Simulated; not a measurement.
Species: Ag V. Configuration: [Kr] 4d(3/2: 4, 5/2: 2) 5s1 (not the ground configuration). Calculated with a radial shooting solver on a logarithmic mesh with Libxc functionals: Dirac Kohn-Sham, BLYP, spin-unpolarised, spherical densities, finite nucleus; Fermi nuclear charge, rms radius 4.5454 fm.

Normalised radial functions P(r) = r R(r) (large component), r in bohr:

```
   r/bohr * 4p3/2, o 4d5/2 (the largest magnitude, 1.16, reaches the edge; | marks zero, & curves that meet)
 0.001071                             &
 0.001227                             &
 0.001417                             &
 0.001624                             &
  0.00186                             &
 0.002148                             &
 0.002461                             &
  0.00282                             &
 0.003256                             &
 0.003731                             &
 0.004274                             &
 0.004936                             &
 0.005656                             &
 0.006531                             &
 0.007483                             o*
 0.008573                             o*
 0.009901                             o*
  0.01134                             o*
    0.013                             o *
  0.01501                             o *
   0.0172                             o *
   0.0197                             o  *
  0.02275                             o   *
  0.02607                             o   *
  0.02986                             o    *
  0.03449                             |o    *
  0.03951                             |o     *
  0.04527                             |o      *
  0.05228                             | o      *
   0.0599                             | o      *
  0.06862                             |  o      *
  0.07925                             |   o    *
   0.0908                             |    o  *
   0.1049                             |     o*
   0.1201                             |   *   o
   0.1376                             |*       o
    0.159                          *  |         o
   0.1821                     *       |           o
   0.2086                  *          |           o
    0.241               *             |           o
   0.2761              *              |          o
   0.3163               *             |        o
   0.3653                    *        |    o
   0.4185                          *  |o
   0.4794                         o   |   *
   0.5537                   o         |           *
   0.6344              o              |                  *
   0.7268          o                  |                       *
   0.8394       o                     |                          *
   0.9616      o                      |                         *
    1.102      o                      |                       *
    1.272        o                    |                  *
    1.458           o                 |             *
    1.684               o             |        *
    1.929                   o         |    *
     2.21                      o      |  *
    2.552                         o   |*
    2.924                           o |*
     3.35                            o*
    3.869                            o*
    4.432                             &
    5.078                             &
    5.864                             &
    6.719                             &
```

4p3/2: eigenvalue -117.51 eV, 2 radial nodes at r = 0.141, 0.447 bohr, <r> = 0.977 bohr, 90 % of the charge inside 1.43 bohr. 4d5/2: eigenvalue -64.073 eV, 1 radial node at r = 0.430 bohr, <r> = 1.18 bohr, 90 % of the charge inside 1.80 bohr.

The run behind this needed 0.22 s of wall time on one thread (processor not recorded).
